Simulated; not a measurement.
Values are calculated unless marked as measured or tabulated.
Species: Sg2+. Configuration: [Rn] 5f14 6d3 7s1.

Level of theory: non-relativistic Kohn-Sham, PBE, spin-polarised, spherical densities, point nucleus; open shells are filled with parallel spins first (spin-orbit coupling, left out, can overturn this in heavy ions); relativity is left out, which matters for an element this heavy (a radial shooting solver on a logarithmic mesh with Libxc functionals).

Energy parts (hartree):
total: -35928.9431
kinetic: 35922.7452
electron-nucleus: -85168.2155
Hartree: 13865.8058
exchange-correlation: -549.2785

Orbitals (lengths in bohr, moments of r in powers of bohr; r(max) is where P^2 peaks):
orbital  occ.  eigenvalue (hartree)    r(max)      <r>
1s up       1             -4955.024  0.009468  0.01425
1s down     1             -4955.024  0.009468  0.01425
2s up       1             -884.9660   0.05103  0.05933
2s down     1             -884.9623   0.05103  0.05933
2p up       3             -860.3072   0.03942  0.04995
2p down     3             -860.3043   0.03942  0.04995
3s up       1             -234.1092    0.1367   0.1461
3s down     1             -234.1079    0.1367   0.1461
3p up       3             -221.6568    0.1277   0.1381
3p down     3             -221.6556    0.1277   0.1381
3d up       5             -198.3814   0.09893   0.1190
3d down     5             -198.3793   0.09893   0.1190
4s up       1             -64.08309    0.2927   0.3042
4s down     1             -64.08091    0.2927   0.3042
4p up       3             -58.04309    0.2883   0.3015
4p down     3             -58.04073    0.2883   0.3015
4d up       5             -46.70424    0.2743   0.2934
4d down     5             -46.70136    0.2743   0.2934
4f up       7             -30.76860    0.2265   0.2727
4f down     7             -30.76591    0.2265   0.2727
5s up       1             -15.11714    0.5802   0.6044
5s down     1             -15.11200    0.5802   0.6045
5p up       3             -12.56105    0.5912   0.6220
5p down     3             -12.55597    0.5913   0.6220
5d up       5              -7.96272    0.6163   0.6667
5d down     5              -7.95710    0.6163   0.6664
6s up       1              -2.73281     1.218    1.331
6s down     1              -2.67692     1.212    1.322
5f up       7              -2.28507    0.6804   0.8167
5f down     7              -2.27230    0.6801   0.8126
6p up       3              -1.97519     1.313    1.468
6p down     3              -1.90866     1.305    1.456
6d up       3              -0.85884     1.644    1.973
6d down     0              -0.77334     1.624    1.963
7s up       1              -0.65637     2.883    3.174

The highest occupied level is 7s up at -17.861 eV. The configuration is held as typed, so some empty levels lie below it. Virial ratio -V/T = 2.00017. For comparison, the ionisation energy in NIST's Atomic Spectra Database is 25.8 eV (semi-empirical). In exact Kohn-Sham theory the highest level is minus the ionisation energy, but local and semilocal functionals leave it too shallow, through self-interaction and a potential that decays too fast; potentials with the right tail come closer.

Run time: the run behind this took 0.39 s of wall time on one thread (processor not recorded).
